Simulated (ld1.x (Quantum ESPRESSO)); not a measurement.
## samarium: excitation energies, all-electron against PAW

samarium, PAW, made with ld1.x (Quantum ESPRESSO) 7.5 (LDA (PZ), scalar-relativistic). Core [Kr] 4d10, reference 4f6 5s2 5p6 5d0 6s1.5 6p0 (charge +0.5). Waves: 5s (bound): rcut 1.80, rcutus 2.20 bohr; 6s (bound): rcut 1.80, rcutus 2.20 bohr; 5p (bound): rcut 2.60, rcutus 3.35 bohr; 6p (bound, empty): rcut 2.60, rcutus 3.35 bohr; 5d (bound, empty): rcut 1.85, rcutus 2.60 bohr; 5d channel at 2.35 Ry: rcut 1.85, rcutus 2.60 bohr; 4f (bound): rcut 1.00, rcutus 1.05 bohr; 4f channel at 2.5 Ry: rcut 1.00, rcutus 1.05 bohr. Local part: all-electron potential smoothed inside 1.90 bohr (lloc = -2). Core correction: Bessel-smoothed model core inside 1.05 bohr. Augmentation charge: PSQ, inside the norm-conserving radii.

Energies are relative to the spin-unpolarised reference configuration 4f6 5s2 5p6 5d0 6s1.5 6p0; without spin polarisation the order of configurations can differ from experiment. Not all tests gave a result: test run stopped at test 5 of 9 (negative rho).

Its overlap operator is not positive definite in a basis up to 400 Ry (lowest eigenvalue s -0.53, p -0.48, d -0.11), so the file is unfit for use: the generalised eigenproblem breaks down once the basis is large enough, and its test numbers describe a broken file.

```
  valence configuration  charge  ΔE all-electron (eV)  error AE − PS (meV)
4f6 5s2 5p6 5d0 6s2 6p0       0                -2.455                 +0.4
4f6 5s2 5p6 5d0 6s1 6p0      +1                 3.696                 -5.0
4f6 5s2 5p6 5d0 6s0 6p0      +2                14.990                  +74
4f6 5s2 5p6 5d0 6s0 6p1      +1                 6.943                 +2.4
```

Levels in the configuration 4f6 5s2 5p6 5d0 6s0 6p0:

```csv
level,all-electron (eV),pseudo (eV)
4f,-16.001,-14.329
5s,-56.872,-55.740
5p,-36.719,-35.837
```

The ghost test of this file was not conclusive.

Cost: the run behind this took 2.6 s of wall time on one thread (processor not recorded).
